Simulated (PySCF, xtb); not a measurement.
Al(Me)(OH)2(PH3) (CH₈AlO₂P), SMILES P.[CH3][Al]([OH])[OH] (of its parts, which are bonded in the computed structure), neutral, multiplicity 1.

GFN2-xTB in xtb at its own geometry gives an orbital gap of 4.18 eV and a dipole moment of 2.41 D.

Coordinates come from a r2SCAN-D4/def2-SVP optimisation. The structure was generated by enumeration; whether it is a known compound was not checked. One conformer was computed; it need not be the lowest.

Question: What does r2SCAN/def2-TZVP (PySCF) give? (An estimate is asked for; the answer gives what the named calculation found.)

Answer: gap 5.79 eV (levels -6.42 and -0.63 eV), dipole 2.83 D.
